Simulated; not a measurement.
Reactions of C2H7ClSSi, SMILES `C[Si](C)(S)Cl`.

Computed with an electronic-structure code on PBE0-D4/def2-TZVP structures; ΔE is electronic, products minus reactants. CCSD(T)/CBS adds triple-zeta CCSD(T) − MP2 to the extrapolated MP2 energy (def2 sets, frozen cores). This one scheme is used for every species, atoms too. For atomizations the MP2-based limit and the directly extrapolated one differ by several kJ/mol either way, and by 10 to 25 for some Ge, Se and Sn compounds, so smaller differences from it don't rank the levels. Functionals use def2-TZVPP. B3LYP here is the variant with VWN-RPA as its local correlation; programs differ in this. Open shells (•) are unrestricted, without spin–orbit coupling. Spin–orbit coupling would lower the free atoms: a little for C, Cl, S, Si. Bonds to Ge are less sure, by a few kJ/mol each and by 10 to 20 or more in all where they break to atoms, as the def2 sets lack core-valence functions. Scalar relativity is left out up to krypton. Each species was taken in one conformer, which may not be the lowest.

```csv
reaction,ωB97X-V (eV),B3LYP-D4 (eV),PBE0-D4 (eV),MP2/CBS(def2) (eV),CCSD(T)/CBS(def2) (eV)
`C[Si](C)(S)Cl` + `[SiH3][GeH2][SH]` → `C[S][GeH2][SiH3]` + `C[SiH](S)Cl`,0.66,0.65,0.66,0.67,0.66
`C[Si](C)(S)Cl` + HCl → `C[Si](C)(Cl)Cl` + H₂S,-0.46,-0.44,-0.41,-0.43,-0.43
`C[Si](C)(S)Cl` + `C=NC(=N)O` → `C=N/C(O)=N\C` + `C[SiH](S)Cl`,0.83,0.81,0.83,0.89,0.86
`C[Si](C)(S)Cl` + SiH₄ → `C[Si](C)([SiH3])Cl` + H₂S,0.71,0.71,0.66,0.83,0.73
`C[Si](C)(S)Cl` + `C=O` → `C[Si](S)(Cl)C=O` + CH₄,0.17,0.11,0.15,0.19,0.17
`C[Si](C)(S)Cl` → `CCl` + `C[Si]S`,3.74,3.52,3.70,3.90,3.65
`C[Si](C)(S)Cl` → 2 C• + Cl• + 7 H• + S• + Si•,45.19,44.83,45.11,45.54,45.03
`C[Si](C)(S)Cl` + NH₃ → `C[Si](C)(N)S` + HCl,0.54,0.53,0.57,0.59,0.54
`C[Si](C)(S)Cl` → `[CH2]` (triplet) + `C[SiH](S)Cl`,5.16,4.99,5.04,5.23,5.06
`C[Si](C)(S)Cl` + H₂S → `C[Si](C)(S)S` + HCl,0.48,0.47,0.43,0.45,0.45
```

Largest T1 diagnostic: 0.015, for `C=O`.

Wall-clock times of runs on species here (2 to 14 atoms): PBE0-D4/def2-TZVPP single point (20 runs), 0.2 to 5.5 s each on 2 to 4 threads, plus one NVIDIA H100 GPU for one of the runs; PBE0-D4/def2-TZVP vibrational analysis (16 runs), 1.5 s to 3.4 min each on 2 to 4 threads. They ran on various AMD EPYC, Arm Neoverse and Intel Xeon processors (where recorded). Some hosts and some GPUs were shared, and the program was a development build.
